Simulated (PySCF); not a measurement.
Electrostatic solvation of a mixed set.

Level: PBE0/pcSseg-1 in PySCF, non-relativistic, each on one gas-phase PBE0-D3(BJ)/def2-SVP geometry that isn't relaxed in the solvent. The solvent is an IEF-PCM continuum (van der Waals radii × 1.2). The model holds no explicit solvent molecules, cavitation or dispersion. Spin–orbit coupling is left out although an atom past zinc is present.

**Question.** Order them by E(solvent) − E(gas) in chloroform (ε = 4.711), most negative first (kJ/mol).
A. `[CH2:1]=[CH:2][CH2:3][N+:4]([CH3:5])([CH3:6])[GaH3-:7]` with C1–C2–C3–N4 113°, C2–C3–N4–C5 -63°
B. `[CH3:1][CH:2]([CH3:3])[Si@@H:4]1[CH2:5][CH2:6][SiH2:7][NH:8]1` with C1–C2–Si4–C5 -67°, C2–Si4–C5–C6 -147°, Si4–C5–C6–Si7 36°, C5–C6–Si7–N8 -28°, C6–Si7–N8–Si4 10°
C. `[CH3:1][CH:2]([CH3:3])[N:4]1[SiH2:5][CH2:6][CH2:7][SiH2:8]1` with C1–C2–N4–Si5 95°, C2–N4–Si5–C6 175°, N4–Si5–C6–C7 30°, Si5–C6–C7–Si8 -37°, C6–C7–Si8–N4 30°
D. `[CH3:1][CH2:2]/[CH:3]=[CH:4]\[SiH2:5][NH:6][SiH2:7][CH3:8]` with C1–C2–C3–C4 -122°, C3–C4–Si5–N6 145°, C4–Si5–N6–Si7 117°, Si5–N6–Si7–C8 -110°

**Answer.** A (-21.4), D (-8.9), B (-6.8), C (-4.2).

```json
{"SMILES": "C=CC[N+](C)(C)[GaH3-]", "charge": "0", "ΔE (kJ/mol)": "-21.4", "polarisation term (kJ/mol)": "-23.8", "HOMO shift (eV)": "-0.34", "dipole gas (D)": "5.03", "dipole solvent (D)": "5.87", "atoms": "21"}
{"SMILES": "CC/C=C\\[SiH2]N[SiH2]C", "charge": "0", "ΔE (kJ/mol)": "-8.9", "polarisation term (kJ/mol)": "-9.6", "HOMO shift (eV)": "+0.05", "dipole gas (D)": "1.60", "dipole solvent (D)": "1.97", "atoms": "23"}
{"SMILES": "CC(C)[Si@@H]1CC[SiH2]N1", "charge": "0", "ΔE (kJ/mol)": "-6.8", "polarisation term (kJ/mol)": "-7.2", "HOMO shift (eV)": "+0.06", "dipole gas (D)": "0.64", "dipole solvent (D)": "0.78", "atoms": "23"}
{"SMILES": "CC(C)N1[SiH2]CC[SiH2]1", "charge": "0", "ΔE (kJ/mol)": "-4.2", "polarisation term (kJ/mol)": "-4.4", "HOMO shift (eV)": "+0.05", "dipole gas (D)": "0.05", "dipole solvent (D)": "0.07", "atoms": "23"}
```

The polarisation term is half the interaction of the solute with the induced surface charges.

Timing: 8 timed runs behind this (PBE0/pcSseg-1 NMR shielding; inputs of 21 to 23 atoms) took 22 s to 2.7 min of wall time each (median 98 s), on one thread of various AMD EPYC, Arm Neoverse and Intel Xeon processors. The hosts were shared, so the times are rough.
